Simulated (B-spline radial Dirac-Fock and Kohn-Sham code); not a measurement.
# Auger decay of the N4 hole in Db⁺

System: the Db⁺ ion, [Rn] 5f14 6d2 7s2 (predicted ground configuration).

The computed values come from a radial B-spline solver: independent-particle radiative and Coulomb Auger rates from relativistic LDA hole-state orbitals, with Dirac-Fock energies. Kinetic energies are configuration averages from the vacuum level; the two-hole energies are estimated from single-hole states.

```tsv
transition	kinetic energy (eV)	width (meV)	share (%)
N4-N6O2	18.57	844	12.4
N4-N6O3	154.1	905	13.3
N4-N6O4	296.0	918	13.5
N4-N6O5	316.0	945	13.9
N4-N7O4	319.6	955	14.0
N4-N6P1	419.5	190	2.8
N4-N6P2	453.3	156	2.3
N4-O3O4	704.2	130	1.9
N4-O4O5	864.5	173	2.5
N4-O4O7	1030.5	151	2.2
```

Coster-Kronig rates are the weakest part of this model and often come out 1.5 to 2.5 times too large. The listed channels hold 79 % of the non-radiative rate. Summed by principal shells, of 6.81 eV in all: NNO 75.0 %, NOO 14.8 %, NNP 8.5 %, NOP 1.2 %, NNQ 0.4 %.
